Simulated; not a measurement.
A set of 12 reactions (redistribution), with CCSD(T)/CBS values in kJ/mol:

```
                                                                                           reaction      ΔE
`[OH][Al]([Cl])[O][SiH3]` + `[OH][In]([OH])[SH]` → `[OH][Al]([SH])[Cl]` + `[OH][In]([OH])[O][SiH3]`    92.5
                        `C[O][Al]([F])[Br]` + `C[O][Mg][OH]` → `C[O][Al]([F])[O]C` + `[OH][Mg][Br]`   -55.9
                                            `BCBN` + `[F][SbH][SiH3]` → `BCBF` + `[NH2][SbH][SiH3]`    39.1
                  `C#[C][Ti]([OH])([F])[F]` + `[ZnH][Br]` → `[OH][Ti]([F])([F])[Br]` + `C#[C][ZnH]`    -9.2
                                    `C=C[Se][Si](F)(F)F` + `OCBCl` → `F[Si](F)(F)BCl` + `C=C[Se]CO`   116.0
                          `C#[C][Al]([CH3])[C]#C` + `CB(C)F` → `C#[C][Al]([CH3])[CH3]` + `C#CB(C)F`    27.6
              `C[C](=N)[AlH2]` + `O[SiH2][O][GeH2][OH]` → `O[SiH2][O][AlH2]` + `C[C](=N)[GeH2][OH]`  -109.7
                    `[SiH3]N[SiH2]O[SiH3]` + `[OH][InH2]` → `[SiH3]O[SiH3]` + `[OH][InH][NH][SiH3]`    45.4
                                      `OB([SiH3])CF` + `[F][SbH][F]` → `OB(F)CF` + `[F][SbH][SiH3]`  -141.1
                           `[AlH2][NH][SiH2][GeH3]` + `NBCF` → `FC[SiH2][NH][AlH2]` + `N[BH][GeH3]`    16.1
                 `[SiH3][CH2][SnH2][Cl]` + `[OH][GaH][SH]` → `[SiH3][GaH][SH]` + `O[CH2][SnH2][Cl]`   164.0
                              `NC([SiH3])[AsH2]` + `O=C[SiH2]F` → `F[SiH2][SiH3]` + `NC([AsH2])C=O`   -26.0
```

Calculated with an electronic-structure code (gas phase, PBE0-D4/def2-TZVP geometries, no zero-point term in ΔE). CCSD(T)/CBS adds triple-zeta CCSD(T) − MP2 to the extrapolated MP2 energy (def2 sets, frozen cores). Functionals use def2-TZVPP. B3LYP here is the variant with VWN-RPA as its local correlation; programs differ in this. Elements past krypton have def2 core potentials. For As, Br, Ga, Ge, In, Mg, Sb, Se, Sn, Ti outer-core shells are correlated without core-valence functions, which leaves a few kJ/mol of doubt a bond. Scalar relativity is left out up to krypton. One conformer a species, not always the lowest. Close contacts that the SMILES don't draw, and that count in the energies: Al···F 2.01 Å in `FC[SiH2][NH][AlH2]`.

Question: Give the mean, mean absolute and largest difference (level minus CCSD(T)/CBS, kJ/mol) for: PBE-D4, r2SCAN-D4, PBE0-D4, ωB97M-V, PBE, PBE0, B3LYP, MP2/def2-TZVPP, SCS-MP2/def2-TZVPP, CCSD/def2-TZVPP, MP2/def2-QZVPP, SCS-MP2/def2-QZVPP, MP2/CBS(def2), CCSD/CBS(def2). (An estimate is asked.)

Answer: The calculation gave: 
```csv
level,mean,mean absolute,largest
PBE-D4,-2.5,9.6,-25.6
r2SCAN-D4,-1.6,5.7,-13.8
PBE0-D4,-1.9,7.2,-19.5
ωB97M-V,1.1,4.2,12.6
PBE,-3.1,10.0,-28.2
PBE0,-2.5,7.6,-21.8
B3LYP,-1.0,7.3,-18.9
MP2/def2-TZVPP,-1.3,5.4,-17.6
SCS-MP2/def2-TZVPP,-0.6,4.5,-10.7
CCSD/def2-TZVPP,-1.3,4.1,-8.4
MP2/def2-QZVPP,0.4,4.5,17.1
SCS-MP2/def2-QZVPP,1.0,3.0,11.6
MP2/CBS(def2),0.9,4.4,16.6
CCSD/CBS(def2),0.9,1.9,6.7
```

The largest T1 diagnostic in the set is 0.023, for `C#[C][Ti]([OH])([F])[F]` (customary mark 0.02).

CCSD(T)/CBS is a level of theory with its own doubt, and the functionals carry their triple-zeta basis error, so these figures describe this set and don't rank the functionals.

Wall-clock times of runs on species here (3 to 14 atoms): PBE-D4/def2-TZVPP single point (47 runs), 1 to 8.5 s each on 2 to 4 threads, plus one NVIDIA H100 GPU for 2 of the runs; r2SCAN-D4/def2-TZVPP single point (47 runs), 1.7 to 13 s each on 2 to 4 threads, plus one NVIDIA H100 GPU for 2 of the runs; B97M-V/def2-TZVPP single point (38 runs), 2.9 to 23 s each on 2 to 4 threads; wB97M-V/def2-TZVPP single point (47 runs), 3.4 to 25 s each on 2 to 4 threads, plus one NVIDIA H100 GPU for 2 of the runs; PBE0-D4/def2-TZVP relaxation (47 runs), 6.5 s to 4 min each on 2 to 4 threads, plus one NVIDIA H100 GPU for 3 of the runs; PBE0-D4/def2-TZVP vibrational analysis (36 runs), 24 s to 8.1 min each on 2 to 4 threads. They ran on various AMD EPYC, Arm Neoverse and Intel Xeon processors (where recorded). Some hosts and some GPUs were shared, so the times are rough. The program was a development build.
